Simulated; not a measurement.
Stepwise reaction of `C[Si](C)(S)S` with hydrogen fluoride, as a gas-phase model of exchange steps in deposition or etching. ΔE in kJ/mol; ΔG adds harmonic PBE0-D4 terms to CCSD(T)/CBS, at 1 bar.

Computed with an electronic-structure code on PBE0-D4/def2-TZVP structures; ΔE is electronic, products minus reactants. CBS: MP2 limit from def2 TZ/QZ plus the TZ coupled-cluster correction, frozen cores. This one scheme is used for every species. DFT in def2-TZVPP. B3LYP here is the variant with VWN-RPA as its local correlation; programs differ in this. Each species was taken in one conformer, which may not be the lowest.

```tsv
step	reaction	PBE-D4	B3LYP-D4	ωB97M-V	CCSD(T)/CBS	ΔG(400 K)
1	`C[Si](C)(S)S` + H–F → `C[Si](C)(F)S` + H₂S	-67.6	-82.4	-83.0	-76.1	-87.2
```

**Question.** Give the row of step 2, `C[Si](C)(F)S` + H–F → `C[Si](C)(F)F` + H₂S. (Estimate.)

**Answer.** Computed: 
| step | reaction | PBE-D4 | B3LYP-D4 | ωB97M-V | CCSD(T)/CBS | ΔG(400 K) |
| --- | --- | --- | --- | --- | --- | --- |
| 2 | `C[Si](C)(F)S` + H–F → `C[Si](C)(F)F` + H₂S | -86.3 | -101.2 | -100.8 | -95.7 | -98.3 |

**Question.** By hand: ΔE of the 2 steps together at CCSD(T)/CBS.

**Answer.** (-76.1) + (-95.7) = -171.8 kJ/mol, or -85.9 kJ/mol a step.

In ΔE each step is lower than the one before. All are downhill at CCSD(T)/CBS. ΔG lies between -98.3 and -87.2 kJ/mol a step. PBE-D4 differs from CCSD(T)/CBS by 8.5 to 9.4 kJ/mol a step. Isolated molecules leave out the surface, adducts and barriers. Largest T1 diagnostic: 0.011.

Wall times of runs on species here (2 to 13 atoms): PBE-D4/def2-TZVPP single point (5 runs), 0.2 to 2.9 s each; B3LYP-D4/def2-TZVPP single point (5 runs), 0.25 to 6 s each; PBE0-D4/def2-TZVP relaxation (5 runs), 0.6 to 29 s each; PBE0-D4/def2-TZVP vibrational analysis (5 runs), 1.2 s to 3 min each. They ran on 2 to 4 threads of various AMD EPYC and Arm Neoverse processors (where recorded). Some hosts were shared, and the program was a development build.
